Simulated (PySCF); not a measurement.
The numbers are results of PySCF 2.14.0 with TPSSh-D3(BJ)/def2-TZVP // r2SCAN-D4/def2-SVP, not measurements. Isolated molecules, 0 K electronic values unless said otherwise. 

Reference species: [Ag(CO)(H)] (neutral, multiplicity 1).

The dipole moment is 3.63 D and the charge on the central atom (Mulliken) is -0.04 e.

Changed species: [Ag(CO)(CN)] (L = CO, X = CN; the reference has L = CO, X = H).

### Question
Give the shifts of the dipole moment and charge on the central atom (Mulliken).

### Answer
the dipole moment goes up by 4.05 D, to 7.68 D; the charge on the central atom (Mulliken) rises by 0.15 e, to 0.11 e.
